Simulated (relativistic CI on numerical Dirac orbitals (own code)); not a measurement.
# One change at a time: Rn XIII

Base calculation: Dirac-Coulomb-Breit CI, KLI orbitals optimised for each configuration, model QED, unscaled Slater integrals.

CI space (outside the closed core [Kr] 4d10 4f14): 5s2.5p6.5d6, 5s2.5p6.5d5.5f, 5s2.5p6.5d5.6s, 5s2.5p5.5d7, 5s2.5p6.5d5.6p, 5s2.5p6.5d5.5g, 5s.5p6.5d7, 5s2.5p6.5d4.6s.6p, 5s2.5p6.5d4.5f.6s, 5s2.5p5.5d6.5f, 5s2.5p6.5d5.7s, 5s2.5p5.5d6.5g, 5s2.5p6.5d5.7p, 5s2.5p5.5d6.6s, 5s2.5p6.5d5.8s, 5s2.5p6.5d4.6s2, 5s2.5p6.5d3.5f.6s2, 5s2.5p6.5d3.6s2.6p, 5s2.5p6.5d3.5g.6s2, 5p6.5d8, 5p5.5d9, 5s.5p6.5d5.6s2, 5s.5p6.5d4.5f.6s2, 5s.5p6.5d4.6s2.6p, 5s.5p6.5d4.5g.6s2. Double excitations out of closed p, d and f shells are left out; levels of such configurations are missing from the list, as are those of other unlisted configurations, and high levels can miss mixing partners. These lack a partner that the ground configuration has and come out too high: 5s2.5p5.5d6.5f, 5s2.5p5.5d6.5g, 5s2.5p5.5d6.6s.

Variants: (1) configuration mixing switched off. Shifts of the energy above 5s2.5p6.5d6 5D_4, in cm⁻¹, for the lowest level and the first level of each name with at least 55 % of one term (blank where a level changes its place among those of its configuration and J or its character, or is not in the variant):

```csv
Level,Base,Δ(1)
5s2.5p6.5d6 5D_4,0,0
5s2.5p6.5d6 5D_3,30093,-152
5s2.5p6.5d6 5D_1,37468,-777
5s2.5p6.5d6 3H_6,48966,+1842
5s2.5p6.5d6 3P_0,78625,+163
5s2.5p6.5d6 3H_5,90163,+990
5s2.5p6.5d6 1I_6,96489,+1678
5s2.5p6.5d6 3P_1,107929,+811
5s2.5p6.5d6 1G_4,110636,+1097
5s2.5p6.5d5.6s 5G_6,496901,-18294
5s2.5p6.5d5.6s 5G_5,499389,-18307
5s2.5p6.5d5.6s 5D_0,515497,-18102
```

At this charge energies of transitions that change n are usually good to better than 1 %, and those within a shell (Δn = 0) to a few per cent. Terms inside the open d or f shell come out 10 to 20 % too wide with unscaled integrals. Levels and lines within the n = 5 or 6 shells can be off by up to 10 % or somewhat more, and those that change n by about 2 %, since core polarisation is missing.

Ionisation energy from the two ground configurations alone: base 240.196 eV. The NIST ASD value (theoretical) is 240 eV.

LS names give the leading component of a level, which can be under half, so a name can repeat, a term be missing and a line seem to break the LS rules.

Of two timed runs behind this, the shorter took 17 s of wall time and the longer 18 s, on one thread of Intel Xeon Platinum 8223CL (Skylake/Cascade Lake). The hosts were shared with other jobs.
